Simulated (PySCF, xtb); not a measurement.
Ga(F)2(vinyl) (C2H3F2Ga), SMILES C=[CH][Ga]([F])[F].

GFN2-xTB (xtb 6.7.1) at its own geometry gives an orbital gap of 4.13 eV and a dipole moment of 5.59 D.

Geometry: B3LYP-D3(BJ)/def2-SVP. Other conformers were not sampled.

Problem. What does PBE/def2-TZVP run with PySCF give? (An estimate is asked for; the answer gives what the named calculation found.)

Solution. gap 5.09 eV (levels -7.75 and -2.66 eV), dipole 3.56 D.
